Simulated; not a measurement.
Gas-phase electronic energies from the program, PBE0-D4/def2-TZVP geometries. CCSD(T)/CBS is the MP2 limit (def2-TZVPP, def2-QZVPP) plus CCSD(T) − MP2 in def2-TZVPP, frozen cores. Functionals use def2-TZVPP. B3LYP here is the variant with VWN-RPA as its local correlation; programs differ in this. For Ga, Se outer-core shells are correlated without core-valence functions, which leaves a few kJ/mol of doubt a bond. Scalar relativity is left out up to krypton. One conformer a species, not always the lowest. Close contacts that the SMILES don't draw, and that count in the energies: Ga···O 2.18 Å in `C=C(O)[Se][GaH2]`.

Reaction (substitution at a C–Si bond): `C=C(O)[SiH2]O` + `[GaH2][SeH]` → `C=C(O)[Se][GaH2]` + `O[SiH3]`

| level | ΔE (kcal/mol) | difference from CCSD(T)/CBS |
| --- | --- | --- |
| r2SCAN-D4 | 10.5 | 0.3 |
| B3LYP-D4 | 11.3 | 1.1 |
| ωB97X-V | 10.4 | 0.2 |
| ωB97M-V | 10.6 | 0.4 |
| PBE | 11.9 | 1.7 |
| r2SCAN | 10.7 | 0.5 |
| B3LYP | 12.9 | 2.7 |
| MP2/def2-TZVPP | 7.5 | -2.7 |
| MP2/def2-QZVPP | 8.2 | -2.0 |
| HF/CBS(def2) | 14.1 | 3.9 |
| CCSD(T)/CBS | 10.2 | 0 |

Largest T1 diagnostic among the species: 0.012.

The D4 term adds −1.7 kcal/mol with B3LYP and −0.8 kcal/mol with PBE0; it sums over pairs of atoms, weighted by their polarisabilities, and B3LYP, whose exchange is more repulsive, gets the larger term. In def2-TZVPP, CCSD(T) changes the Hartree–Fock value by −4.7 kcal/mol (the triples alone add −0.8 kcal/mol) and MP2 changes it by −6.3 kcal/mol.

CCSD(T)/CBS has its own doubt, a few kJ/mol and more with outer-core shells, so smaller differences from it don't rank the levels.

Wall-clock times of runs on species here (5 to 11 atoms): PBE0-D4/def2-TZVPP single point (4 runs), 1 to 8.5 s each; wB97X-V/def2-TZVPP single point (4 runs), 3 to 18 s each; wB97M-V/def2-TZVPP single point (4 runs), 3.9 to 26 s each; PBE0-D4/def2-TZVP vibrational analysis (3 runs), 22 s to 1.8 min each. They ran on 2 to 4 threads of AMD EPYC 7R13 or Arm Neoverse V2 (where recorded). Some hosts were shared, so the times are rough. The program was a development build.
